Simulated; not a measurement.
Intended: F3Te (SMILES F[Te+](F)F), charge +1, singlet, geometry from GFN2-xTB (core potentials on Te), WB97X/def2-SV(P).

The program was given this input:
Input:
```yaml
crystal:
  periodic: [false, false, false]
  atoms:
    - {symbol: Te, position_ang: [-0.06651998, 0.12188136, 0.33078461]}
    - {symbol: F, position_ang: [-1.16789324, -1.07688202, -0.58739142]}
    - {symbol: F, position_ang: [0.08902262, 1.21325728, -1.17845659]}
    - {symbol: F, position_ang: [1.46320830, -0.84057864, -0.14535195]}
basis:
  gaussian:
    orbitals: def2-SV_P_.json
hamiltonian:
  xc: {name: wB97X}
total_charge: 2
```
The basis file holds def2-SV(P) in the JSON format of the Basis Set Exchange.

Output, abridged:

```
Functional definition: wB97X
711 factors; integrals over basis functions are off by at most 1.9e-4 eV
140 factors; integrals over basis functions are off by at most 4.7e-6 eV
mean field evaluation 1: about -15376.8274 eV, gradient 1.2e2 eV
mean field evaluation 2: about -15376.9016 eV, gradient 1.2e2 eV
mean field evaluation 4: about -15405.4983 eV, gradient 8.6e0 eV
mean field evaluation 8: about -15405.7903 eV, gradient 4.7e-1 eV
mean field evaluation 16: about -15405.8120 eV, gradient 1.6e-3 eV
mean field evaluation 32: about -15334.3302 eV, gradient 1.4e2 eV
mean field evaluation 64: about -15380.0516 eV, gradient 5.1e1 eV
mean field -15405.81199916 eV, -566.1531485347 hartree, gradient 1.8e-5 eV, S^2 0.750000; 5 other end points of the search recorded, 0 dependent functions left out
reference -15405.81198173 eV, -566.1531478941 hartree; 25, 24 occupied and 43, 44 virtual orbitals, 711 factors
Total energy: -15405.81198173 eV, -566.1531478941 hartree
```

Q: Why isn't this the intended calculation, and what should change?

A: The charge was typed as 2. The run ends without an error, but with the wrong result: -566.15315 Eh against -566.92991 Eh for the correct input (487.4 kcal/mol). Signs: <S^2> 0.75 in place of 0.00. Mend: total_charge 1.
```diff
   xc: {name: wB97X}
-total_charge: 2
+total_charge: 1
```
